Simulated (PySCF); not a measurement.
Ranking problems on computed properties.

All species are isolated and taken at one optimised geometry, non-relativistic unless stated; the electronic structure was computed with PySCF and density fitting.

The conformers computed, where there is a choice (atom-mapped SMILES and torsion angles):
- `[CH2:1]=[CH:2][Si@@H:3]1[C@@H:4]([CH2:5][F:6])[CH2:7][Si@@H:8]1[O:9][CH3:10]`: C1–C2–Si3–C4 -141°, Si3–C4–C5–F6 175°, C7–Si8–O9–C10 81°
- `[CH3:1][O:2]/[C:3]([SiH3:4])=[C:5](/[F:6])[SiH2:7][CH:8]1[CH2:9][CH2:10]1`: C1–O2–C3–Si4 -19°, C3–C5–Si7–C8 69°, C5–Si7–C8–C9 -163°
- `[CH3:1][NH:2][C:3]([CH3:4])([CH3:5])[SiH2:6][CH3:7]`: C1–N2–C3–C4 69°, N2–C3–Si6–C7 59°
- `[CH2:1]=[CH:2][C@@H:3]([F:4])/[C:5](=[CH:6]/[SiH3:7])[CH2:8][O:9][SiH3:10]`: C1–C2–C3–F4 135°, C2–C3–C5–C6 -110°, C3–C5–C8–O9 -93°, C5–C8–O9–Si10 177°
- `[CH2:1]=[CH:2][C@@H:3]([F:4])/[C:5](=[CH:6]\[SiH3:7])[CH2:8][O:9][SiH3:10]`: C1–C2–C3–F4 136°, C2–C3–C5–C6 -93°, C3–C5–C8–O9 -155°, C5–C8–O9–Si10 72°
- `[CH:1]#[C:2][C@@H:3]([F:4])[CH2:5][C@H:6]([SiH3:7])[CH2:8][O:9][SiH3:10]`: C2–C3–C5–C6 180°, C3–C5–C6–Si7 -62°, C5–C6–C8–O9 82°, C6–C8–O9–Si10 -139°
- `[CH2:1]=[CH:2][CH2:3][C@@H:4]1[CH2:5][C@@H:6]([Si@H:7]([F:8])[SiH3:9])[O:10]1`: C1–C2–C3–C4 -117°, C2–C3–C4–C5 -72°, C5–C6–Si7–F8 -84°
- `[CH3:1][CH:2]([CH3:3])[Si@@H:4]([F:5])[C@H:6]1[O:7][CH:8]=[CH:9][SiH2:10]1`: C1–C2–Si4–F5 -23°, C2–Si4–C6–O7 173°

The conformers of `C1=CCP(C2CC2)C1`, `C=C[C@@H]1[C@@H](F)CC[Si@H]1O[SiH3]` and `CO[C@@H]1C=C([SiH2]C)[C@@H](F)[SiH2]1` aren't listed.

Question: Rank by HOMO–LUMO gap, highest first (PBE0/pcSseg-1 at GFN2-xTB geometries).
A. `C=C[C@@H](F)/C(=C/[SiH3])CO[SiH3]`
B. `C=C[C@@H]1[C@@H](F)CC[Si@H]1O[SiH3]`
C. `C1=CCP(C2CC2)C1`
D. `CNC(C)(C)[SiH2]C`
E. `C=C[Si@@H]1[C@@H](CF)C[Si@@H]1OC`
F. `CO/C([SiH3])=C(/F)[SiH2]C1CC1`

Answer: D (7.30 eV), C (7.17 eV), B (6.99 eV), A (6.69 eV), E (6.34 eV), F (5.99 eV).

Question: Rank by smallest rotational constant, lowest first (GFN2-xTB).
A. `C=CC[C@@H]1C[C@@H]([Si@H](F)[SiH3])O1`
B. `C#C[C@@H](F)C[C@H]([SiH3])CO[SiH3]`
C. `CNC(C)(C)[SiH2]C`
D. `C=C[C@@H](F)/C(=C\[SiH3])CO[SiH3]`

Answer: A (0.346 GHz), B (0.409 GHz), D (0.499 GHz), C (1.292 GHz).

Question: Give the two extremes of that set in cm⁻¹.

Answer: `C=CC[C@@H]1C[C@@H]([Si@H](F)[SiH3])O1`: 0.0115 cm⁻¹; `CNC(C)(C)[SiH2]C`: 0.0431 cm⁻¹.

Question: Rank by HOMO energy, lowest first (PBE0/pcSseg-1 at GFN2-xTB geometries).
A. `CNC(C)(C)[SiH2]C`
B. `[SiH3][C@@H](C[C@@H](C#C)F)CO[SiH3]`
C. `CO[C@@H]1C=C([SiH2]C)[C@@H](F)[SiH2]1`
D. `C=CC[C@@H]1C[C@@H]([Si@H](F)[SiH3])O1`

Answer: B (-8.05 eV), C (-7.30 eV), D (-7.01 eV), A (-6.17 eV).

Question: Rank by dipole moment, lowest first (PBE0/pcSseg-1 at GFN2-xTB geometries).
A. `[SiH2](/C(=C(/[SiH3])OC)F)C1CC1`
B. `CNC(C)(C)[SiH2]C`
C. `[C@H]1([Si@@H](C(C)C)F)OC=C[SiH2]1`
D. `C#C[C@@H](F)C[C@H]([SiH3])CO[SiH3]`

Answer: B (0.95 D), C (1.92 D), D (2.17 D), A (2.54 D).

Question: Give the two extremes of that set in atomic units.

Answer: `CNC(C)(C)[SiH2]C`: 0.37 au; `CO/C([SiH3])=C(/F)[SiH2]C1CC1`: 1.00 au.

Time and hardware: 11 timed runs behind this (PBE0/pcSseg-1 NMR shielding; inputs of 19 to 23 atoms) took 71 s to 2.5 min of wall time each (median 2 min), on one thread of Arm Neoverse N1 or Arm Neoverse V1 (where recorded). Some hosts were shared, so the times are rough.
